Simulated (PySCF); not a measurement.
Cu(py)(OMe), C₆H₈CuNO (singlet state).
Geometry (PBE0-D3(BJ)/def2-SVP, Å), atoms numbered from 1 in this order:
```xyz
17
C6H8CuNO angstrom
Cu     0.418    0.154   -1.426
N      0.215   -0.112    0.431
C     -1.006   -0.181    0.986
C     -1.198   -0.387    2.346
C     -0.084   -0.530    3.170
C      1.183   -0.459    2.596
C      1.290   -0.249    1.227
H     -1.854   -0.065    0.307
H     -2.212   -0.436    2.746
H     -0.202   -0.695    4.244
H      2.087   -0.564    3.198
H      2.266   -0.186    0.741
O      0.734    0.380   -3.164
C     -0.200    0.744   -4.099
H     -1.051    0.029   -4.212
H      0.259    0.815   -5.111
H     -0.673    1.741   -3.921
```

Computed with TDDFT CAM-B3LYP/def2-SVPD, vertical, gas phase, core orbitals frozen in the response (PySCF 2.14.0, density-fitted response routines).

Transition dipole moments from the ground state, in atomic units and in the frame of the coordinates above (overall signs are arbitrary), for the states with f of 0.002 or more among the lowest 14:

```tsv
state	E (eV)	μx	μy	μz
S2	3.435	-0.039	-0.163	1.031
S5	4.259	0.001	0.048	-0.155
S6	4.348	-0.030	-0.166	0.009
S9	4.770	-0.117	-0.045	0.327
S10	4.957	-0.048	-0.146	-0.103
S13	5.231	-0.326	0.053	-0.129
S14	5.295	0.075	-0.010	-0.152
```

Q: What oscillator strength does each state have?

A: f = (2/3) ΔE |μ|² with ΔE in hartree (27.2114 eV).

```
state  |μ|² (au)  |μ| (D)      f
   S2      1.091     2.66  0.092
   S5      0.026     0.41  0.003
   S6      0.029     0.43  0.003
   S9      0.122     0.89  0.014
  S10      0.034     0.47  0.004
  S13      0.126     0.90  0.016
  S14      0.029     0.43  0.004
```

Q: What angle do the transition dipoles of S9 and S13 make?

A: |cos θ| = |μa·μb| / (|μa| |μb|) = 0.05, so θ ≈ 87° (taken between 0 and 90°, since the signs are arbitrary).

Q: What peak molar absorption coefficient would the strongest computed level give as a lone Gaussian band 0.3 eV wide at half height?

A: ε(max) = 2.175×10⁸ f / FWHM, with the width in cm⁻¹. S2: 2.175×10⁸ × 0.0919 / 2420 ≈ 8300 L mol⁻¹ cm⁻¹.

Hardware: Intel Xeon 6975P-C, 2 threads, on a shared host. Cost: 61 s wall, 2.3 min CPU (grids of density and orbitals included), 1.7 GiB resident at most.
